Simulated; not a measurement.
Pu82+, 12 electrons, occupied as [Ne] 3s2. Calculated with a radial shooting solver on a logarithmic mesh with Libxc functionals: Dirac Kohn-Sham, BLYP, spin-unpolarised, spherical densities, finite nucleus; Fermi nuclear charge, rms radius 5.8948 fm.

Normalised radial functions P(r) = r R(r) (large component), r in bohr:

r,2s1/2,2p3/2
0.000534,0.8221,0.0075
0.0006627,0.9503,0.0112
0.000816,1.0882,0.0164
0.001013,1.2465,0.0244
0.001247,1.4126,0.0356
0.001547,1.5967,0.0527
0.001905,1.7809,0.0766
0.002365,1.9716,0.1125
0.002911,2.1438,0.1622
0.003613,2.2938,0.2356
0.004449,2.3886,0.3350
0.005521,2.4056,0.4784
0.006798,2.3091,0.6667
0.008437,2.0513,0.9278
0.01047,1.5932,1.2682
0.01289,0.9361,1.6781
0.016,0.0279,2.1852
0.0197,-1.0239,2.7303
0.02445,-2.1981,3.3043
0.0301,-3.2495,3.7857
0.03736,-4.0496,4.1016
0.046,-4.3520,4.1221
0.05709,-4.0801,3.7780
0.07029,-3.3206,3.1145
0.08724,-2.2608,2.2158
0.1074,-1.2868,1.3525
0.1333,-0.5627,0.6548
0.1654,-0.1822,0.2423
0.2037,-0.0434,0.0679
0.2528,-0.0063,0.0121
0.3113,-0.0006,0.0014
0.3863,0.0000,0.0001

2s1/2: eigenvalue -30897 eV, 1 radial node at r = 0.0161 bohr, <r> = 0.0540 bohr, 90 % of the charge inside 0.0855 bohr. 2p3/2: eigenvalue -25861 eV, 0 radial nodes, <r> = 0.0537 bohr, 90 % of the charge inside 0.0870 bohr.

Cost: the run behind this took 0.04 s of wall time on one thread (processor not recorded).
